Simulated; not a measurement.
`BC1=C[SiH2]O1` + `CC=N` → `BN=CC` + `C1=C[SiH2]O1` at 600 K and 1 bar (ligand exchange at a B–C bond).

Isolated molecules relaxed with PBE0-D4/def2-TZVP; ΔE leaves out vibrations. CCSD(T)/CBS adds triple-zeta CCSD(T) − MP2 to the extrapolated MP2 energy (def2 sets, frozen cores). One conformer a species, not always the lowest.

```json
{"species": "`BC1=C[SiH2]O1`", "CCSD(T)/CBS energy (Eh)": "-468.11878", "H − E (kJ/mol)": "223.4", "S (J/(mol·K))": "404.7"}
{"species": "`CC=N`", "CCSD(T)/CBS energy (Eh)": "-133.79309", "H − E (kJ/mol)": "216.6", "S (J/(mol·K))": "315.6"}
{"species": "`BN=CC`", "CCSD(T)/CBS energy (Eh)": "-159.20986", "H − E (kJ/mol)": "258.6", "S (J/(mol·K))": "369.6"}
{"species": "`C1=C[SiH2]O1`", "CCSD(T)/CBS energy (Eh)": "-442.73880", "H − E (kJ/mol)": "181.6", "S (J/(mol·K))": "345.5"}
```

H − E and S are ideal-gas, rigid-rotor, harmonic terms from PBE0-D4/def2-TZVP, for one conformer and one mirror image of each species. 1 Eh = 2625.50 kJ/mol, R = 8.31446 J/(mol·K).

By hand: ΔE, ΔH, ΔS and ΔG.

ΔE = (-159.20986) + (-442.73880) − (-468.11878) − (-133.79309) = -0.03679 Eh = -96.6 kJ/mol. Δ(H − E) = 258.6 + 181.6 − 223.4 − 216.6 = 0.2, so ΔH = -96.4 kJ/mol. ΔS = 369.6 + 345.5 − 404.7 − 315.6 = -5.2 J/(mol·K). ΔG = -96.4 − 600 × (-5.2)/1000 = -93.3 kJ/mol.

By hand: the equilibrium constant, and the temperature at which ΔG would vanish if ΔH and ΔS stayed fixed.

log₁₀ K = −ΔG/(RT ln 10) = 8.1. ΔG = 0 at ΔH/ΔS = 18538 K, far beyond where these terms or the molecules hold.

The number of gas molecules stays the same, so ΔS is small and ΔH decides. A doubt of 5 kJ/mol in ΔE shifts log₁₀ K by 0.4 here. Other conformers and mirror images would add mixing entropy, several J/(mol·K) or more a flexible species. These are equilibria of isolated gas molecules and say nothing of rates. Largest T1 diagnostic: 0.015 (customary marks: 0.02 for closed shells, 0.045 for open ones).

Wall times of runs on species here (8 to 10 atoms): PBE0-D4/def2-TZVP relaxation (4 runs), 16 to 25 s each; PBE0-D4/def2-TZVP vibrational analysis (4 runs), 29 s to 1.7 min each. They ran on 2 threads of various AMD EPYC and Arm Neoverse processors (where recorded). Some hosts were shared with other jobs. The program was a development build.
